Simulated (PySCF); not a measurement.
**Atomic charges by several schemes**

Species: C6H11OPS.
SMILES with atom numbers: `[CH2:1]=[CH:2][P:3]1(=[O:4])[CH2:5][CH2:6][S:7][CH2:8][CH2:9]1` (hydrogens: H10, H11 on C1; H12 on C2; H13, H14 on C5; H15, H16 on C6; H17, H18 on C8; H19, H20 on C9)

Structure used (GFN2-xTB), in Å, numbered top down from 1:
```xyz
20
C6H11OPS angstrom
C      3.1357   -0.8092    0.0725
C      2.0454   -0.4990   -0.6072
P      0.5231   -0.1478    0.3101
O      0.6367   -0.2406    1.7691
C     -0.0256    1.5162   -0.2659
C     -1.4008    1.7782    0.3195
S     -2.6602    0.7031   -0.4336
C     -2.0894   -0.9031    0.2014
C     -0.7461   -1.2883   -0.3895
H      4.0811   -1.0301   -0.3969
H      3.0955   -0.8473    1.1500
H      2.0220   -0.4438   -1.6855
H     -0.0463    1.5792   -1.3540
H      0.6963    2.2412    0.1230
H     -1.4013    1.5963    1.3964
H     -1.7351    2.7976    0.1245
H     -2.8691   -1.6157   -0.0688
H     -2.0241   -0.8324    1.2892
H     -0.4719   -2.3013   -0.0789
H     -0.7709   -1.2425   -1.4783
```

Density: PBE0/pcSseg-1 (PySCF); schemes: Mulliken, IAO, Hirshfeld and ESP-fitted. Isolated species at its GFN2-xTB geometry (one conformer only).

Atoms with like bonding are taken together and averaged. Do the Mulliken, IAO, Hirshfeld and ESP-fitted schemes agree on where the charge is lowest?

All schemes agree: Mulliken O4 (-0.608); IAO O4 (-0.933); Hirshfeld O4 (-0.393); ESP-fitted O4 (-0.623).

For which atoms does the sign change between the 4 schemes (beyond +0.03 e in one, beyond −0.03 e in another)?

S7. Atomic charges aren't observables, and each scheme defines them in its own way.

Tabulate the Mulliken, IAO, Hirshfeld and ESP-fitted charges.

In e; atoms taken as equivalent share a row and are averaged (×n: the atom named and its like, n in all):

```json
{"atom": "C1", "environment": "terminal =CH2 carbon", "Mulliken": "-0.106", "IAO": "-0.262", "Hirshfeld": "-0.065", "ESP-fitted": "-0.150"}
{"atom": "C2", "environment": "alkene CH carbon", "Mulliken": "-0.444", "IAO": "-0.430", "Hirshfeld": "-0.100", "ESP-fitted": "-0.518"}
{"atom": "P3", "environment": "phosphoryl phosphorus", "Mulliken": "+0.911", "IAO": "+1.517", "Hirshfeld": "+0.428", "ESP-fitted": "+0.911"}
{"atom": "O4", "environment": "phosphoryl oxygen", "Mulliken": "-0.608", "IAO": "-0.933", "Hirshfeld": "-0.393", "ESP-fitted": "-0.623"}
{"atom": "C5/C9", "environment": "sp3 carbon bound to phosphorus", "Mulliken": "-0.395", "IAO": "-0.518", "Hirshfeld": "-0.121", "ESP-fitted": "-0.189"}
{"atom": "C6/C8", "environment": "sp3 carbon bound to sulfur", "Mulliken": "-0.336", "IAO": "-0.340", "Hirshfeld": "-0.072", "ESP-fitted": "-0.269"}
{"atom": "S7", "environment": "sulfide sulfur", "Mulliken": "-0.017", "IAO": "+0.056", "Hirshfeld": "-0.014", "ESP-fitted": "-0.216"}
{"atom": "H10", "environment": "vinylic hydrogen", "Mulliken": "+0.129", "IAO": "+0.159", "Hirshfeld": "+0.058", "ESP-fitted": "+0.150"}
{"atom": "H11", "environment": "vinylic hydrogen", "Mulliken": "+0.147", "IAO": "+0.172", "Hirshfeld": "+0.052", "ESP-fitted": "+0.138"}
{"atom": "H12", "environment": "vinylic hydrogen", "Mulliken": "+0.134", "IAO": "+0.158", "Hirshfeld": "+0.050", "ESP-fitted": "+0.208"}
{"atom": "H13/H20", "environment": "methylene hydrogen", "Mulliken": "+0.150", "IAO": "+0.154", "Hirshfeld": "+0.040", "ESP-fitted": "+0.084"}
{"atom": "H14/H19", "environment": "methylene hydrogen", "Mulliken": "+0.165", "IAO": "+0.161", "Hirshfeld": "+0.051", "ESP-fitted": "+0.091"}
{"atom": "H15/H18", "environment": "methylene hydrogen", "Mulliken": "+0.175", "IAO": "+0.160", "Hirshfeld": "+0.044", "ESP-fitted": "+0.141"}
{"atom": "H16/H17", "environment": "methylene hydrogen", "Mulliken": "+0.166", "IAO": "+0.164", "Hirshfeld": "+0.051", "ESP-fitted": "+0.191"}
```

Mean size of the charges over all atoms: IAO 0.334 e, Mulliken 0.264 e, ESP-fitted 0.242 e, Hirshfeld 0.096 e. Each set sums to the total charge, 0, to within 0.001 e. The Mulliken scheme counts on each atom the diagonal of the density matrix times the overlap matrix over that atom's basis functions. The Hirshfeld scheme divides the density at each point in proportion to the densities of the neutral, spherically averaged free atoms.

Some averages cover members that differ in this geometry: C6/C8, ESP-fitted -0.311 to -0.227; H15/H18, ESP-fitted +0.127 to +0.154 e.

Sum the charges by element, for elements with more than one atom.

| element | atoms | Mulliken | IAO | Hirshfeld | ESP-fitted |
| --- | --- | --- | --- | --- | --- |
| C | 6 | -2.011 | -2.408 | -0.551 | -1.583 |
| H | 11 | +1.725 | +1.768 | +0.531 | +1.510 |

How closely do the schemes follow one another over all atoms?

Correlation coefficient and root-mean-square difference: Mulliken with IAO 0.98, 0.164 e; IAO with Hirshfeld 0.98, 0.334 e; Mulliken with ESP-fitted 0.96, 0.094 e; IAO with ESP-fitted 0.95, 0.202 e; Mulliken with Hirshfeld 0.94, 0.203 e; Hirshfeld with ESP-fitted 0.94, 0.188 e.

How many electrons does the Mulliken scheme count on O4?

Z − q = 8 − (-0.608) = 8.608.

Time and hardware: the PBE0/pcSseg-1 NMR shielding run behind this (20 atoms in its input) took 54 s on one thread (processor not recorded).
